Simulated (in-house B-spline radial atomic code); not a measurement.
## RPA and G0W0 on CAM-B3LYP: Cm3+

Configuration [Rn] 5f7, highest spin, mean-field start CAM-B3LYP. Computed with an all-electron radial atomic-structure program (B-spline basis): all electrons, scalar-relativistic (spin-free one-electron X2C), finite nucleus, each spin shell either full or empty, empty states to l = 9 with an (l + 1/2)⁻⁴ tail; G0W0 by contour deformation at full frequency.

Without the two-electron picture change, the correlation of inner shells comes somewhat too large for so heavy an element.

Command:
```bash
python run_gw.py task.json out
```
Settings (radii: box in bohr, nucleus in fm):
```
Z                        96
electrons                93
configuration            [Rn] 5f7
hamiltonian              x2c
method                   camb3lyp
lmax                     9
rms_radius               5.81532
spin_polarised           True
box_radius               14.14
intervals                67
```

Run time, properties included: 20 s on 1 thread of Arm Neoverse N1, with other jobs on the host.

Energies (hartree):

| term | value |
| --- | --- |
| mean-field total | -31236.58438 |
| Hartree-Fock functional on these orbitals | -31226.29903 |
| direct second order | -9.7104 |
| second-order exchange | 2.4029 |
| SOSEX correction | 2.2649 |

(1) What is the RPA correlation energy, and what remains with SOSEX?

Quasi-particle levels (eV):

| level | occupied | mean field | Σx - vxc | Σc | QP weight | G0W0 |
| --- | --- | --- | --- | --- | --- | --- |
| 5f up | yes | -35.62 | -4.66 | ? | ? | ? |
| 6p down | yes | -51.35 | -2.27 | -1.19 | 0.950 | -54.81 |
| 5f down | no | -23.494 | 8.85 | -6.15 | 0.931 | -20.794 |

G0W0 = mean field + (Σx - vxc) + Σc, with Σc (partial-wave tail included) taken at the quasi-particle energy. Only the outer levels were computed. Levels of low weight are left out.

(2) Where does G0W0 put 5f up?

Answers

(1) RPA gives -8.5789 hartree (-2.51 eV per electron); RPA + SOSEX gives -6.314, and the second-order doubles -7.3074 hartree (no singles). SOSEX takes back 26 % of the RPA value.

(2) At -39.82 eV, with Σc = 0.46 eV and a quasi-particle weight of 0.931. The tabulated removal energy is 37.7 ± 0.4 eV (NIST, semi-empirical); the calculation leaves out spin-orbit coupling, Breit and QED terms, and what these don't explain is the method's own error.
